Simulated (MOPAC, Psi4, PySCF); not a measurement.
Relaxed torsion scan: SMILES C=Cc1ccc(O)s1. Scanned: dihedral S8–C6–O7–H14; all other coordinates were relaxed at GFN2-xTB. Points at φ and −φ are mirror images. Heavy atoms are numbered in the order of the SMILES C=Cc1ccc(O)s1, hydrogens after them in the order of the atoms that carry them; the mirror image has the same energies with the sign of each dihedral reversed.

- PM7, restricted, heats of formation // GFN2-xTB (MOPAC)
- PBE0/def2-SVP // GFN2-xTB (Psi4)
- RKS-B3LYP/6-31G* = restricted B3LYP/6-31G*, spherical d, density fitting // GFN2-xTB (PySCF)

Energies in kcal/mol, each method relative to its own lowest point.

```
φ / °  PM7  PBE0/def2-SVP  RKS-B3LYP/6-31G*
-----  ---  -------------  ----------------
-150   0.7            0.6               0.6
-120   2.1            1.7               1.5
-90    2.8            2.1               1.7
-60    2.7            1.4               1.0
-30    2.5            0.7               0.6
0      2.5            0.4               0.5
30     2.5            0.7               0.6
60     2.7            1.4               1.0
90     2.8            2.1               1.7
120    2.1            1.7               1.5
150    0.7            0.6               0.6
180    0.0            0.0               0.0
```
